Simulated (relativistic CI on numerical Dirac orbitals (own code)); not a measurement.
# Cm77+: computed level list

Calculated at this level of theory: Dirac-Coulomb-Breit CI, orbitals from a KLI potential per configuration, QED by a radiative potential, unscaled Slater integrals (own radial code, finite nucleus).

Configurations in the expansion (outside the closed core [Ne]): 3s2 3p6 3d, 3s2 3p5 3d2, 3s 3p6 3d2, 3s2 3p6 4s, 3s2 3p6 4p, 3s2 3p6 4d, 3s2 3p5 3d 4s, 3s2 3p6 4f, 3s2 3p5 3d 4p, 3p6 3d3, 3p5 3d4, 3p5 3d3 4s. Double excitations out of closed p, d and f shells are left out; levels of such configurations are missing from the list, as are those of other unlisted configurations, and high levels can miss mixing partners. These lack a partner that the ground configuration has and come out too high: 3s2 3p5 3d 4p.

The lowest level is 3s2 3p6 3d 2D_3/2, with 100 % of that term; Hund's rules for 3s2 3p6 3d give 2D with J = 3/2, in agreement.

```tsv
No.	Configuration	Term	J	E (eV)	%	Landé g	Lifetime (s)
1	3s2 3p6 3d	2D	3/2	0.00	100	0.776	
2	3s2 3p6 3d	2D	5/2	259.03	100	1.178	1.04e-08
3	3p5 3d2(3F)	4D°	3/2	358.32	34	0.921	1.54e-10
4	3p5 3d2(3F)	4D°	1/2	364.87	76	0.177	2.37e-11
5	3p5 3d2(3F)	4F°	5/2	368.17	31	0.983	4.66e-11
6	3p5 3d2(3F)	2G°	7/2	369.61	36	1.002	2.97e-06
7	3p5 3d2(1S)	2P°	3/2	405.63	36	1.299	1.03e-10
8	3p5 3d2(3F)	4D°	5/2	608.23	49	1.225	1.70e-09
9	3p5 3d2(3F)	4G°	9/2	612.87	69	1.151	7.58e-09
10	3p5 3d2(3F)	4F°	7/2	618.80	49	1.209	4.31e-11
11	3p5 3d2(3F)	4D°	3/2	625.34	49	1.085	1.34e-11
12	3p5 3d2(3P)	4P°	5/2	627.20	40	1.210	3.84e-11
13	3p5 3d2(1G)	2H°	11/2	627.55	76	1.112	2.29e-05
14	3p5 3d2(3F)	2G°	7/2	630.40	42	1.082	2.24e-10
15	3p5 3d2(3P)	2S°	1/2	641.07	36	1.603	3.32e-10
16	3p5 3d2(1G)	2F°	7/2	646.64	36	1.099	9.94e-11
17	3p5 3d2(3P)	4D°	5/2	649.30	50	1.242	8.98e-11
18	3p5 3d2(1G)	2G°	9/2	652.87	65	1.078	3.02e-07
19	3p5 3d2(3P)	4S°	3/2	655.10	38	1.453	9.55e-11
20	3p5 3d2(3F)	2D°	3/2	681.05	47	0.864	2.95e-13
21	3p5 3d2(1G)	2F°	5/2	688.65	81	0.876	2.55e-13
22	3p5 3d2(3P)	2P°	1/2	696.69	74	0.613	2.38e-13
23	3p5 3d2(3F)	4G°	11/2	870.34	76	1.207	5.63e-09
24	3p5 3d2(1D)	2D°	5/2	883.03	53	1.193	1.43e-10
25	3p5 3d2(3F)	4F°	9/2	885.61	52	1.191	5.22e-09
26	3p5 3d2(1D)	2F°	7/2	891.27	51	1.222	2.46e-12
27	3p5 3d2(1D)	2P°	1/2	902.08	60	1.084	2.23e-10
28	3p5 3d2(3F)	2F°	7/2	921.74	47	1.165	7.81e-13
29	3p5 3d2(1S)	2P°	3/2	935.43	51	1.260	7.40e-12
30	3p5 3d2(3F)	2D°	5/2	949.76	58	1.154	2.18e-13
31	3p5 3d2(1S)	2P°	3/2	952.20	62	1.269	2.78e-13
32	3p5 3d2(3F)	4G°	5/2	1614.96	49	0.740	1.31e-13
33	3p5 3d2(1S)	2P°	1/2	1677.33	53	0.631	3.97e-14
34	3p5 3d2(3F)	2D°	3/2	1680.96	50	0.791	1.99e-14
35	3p5 3d2(3F)	4G°	7/2	1863.87	50	0.996	8.23e-12
36	3p5 3d2(3F)	2D°	5/2	1867.30	25	1.042	8.17e-13
37	3p5 3d2(3P)	4D°	3/2	1875.99	40	1.133	2.27e-12
38	3p5 3d2(3P)	4P°	1/2	1880.62	48	1.751	5.52e-11
39	3p5 3d2(1G)	2H°	9/2	1883.03	55	0.992	5.50e-11
40	3p5 3d2(3F)	2D°	5/2	1921.83	34	1.124	3.11e-14
41	3p5 3d2(1G)	2F°	7/2	1927.19	53	1.086	3.33e-14
42	3p5 3d2(3P)	2P°	3/2	1936.14	40	1.314	3.02e-14
43	3s 3d2(3F)	4F	3/2	1954.19	73	0.508	1.96e-14
44	3s 3d2(3F)	4F	5/2	1968.09	37	1.022	1.93e-14
45	3s 3d2(3P)	4P	1/2	1998.41	48	2.066	1.94e-14
```

Energies count from the lowest computed level; ° marks odd parity; lifetimes are radiative, by E1, M1, E2, M2, E3 decay to levels of this space only. Percentages are summed over parent terms; the parents shown are those of the largest component, closed shells are left out there.

The mean weight of the leading LS term, summed over parents, in these 45 levels is 53 %, and that of the leading jj configuration (from the same eigenvectors) 100 %, so jj coupling describes them better and the LS labels are nominal.

At this charge energies of transitions that change n are usually good to better than 1 %, and those within a shell (Δn = 0) to a few per cent.

LS names give the leading component of a level, which can be under half, so a name can repeat, a term be missing and a line seem to break the LS rules.

Timing: the calculation behind this took 0.43 s of wall time on one thread of Arm Neoverse V2. The host was shared with other jobs.
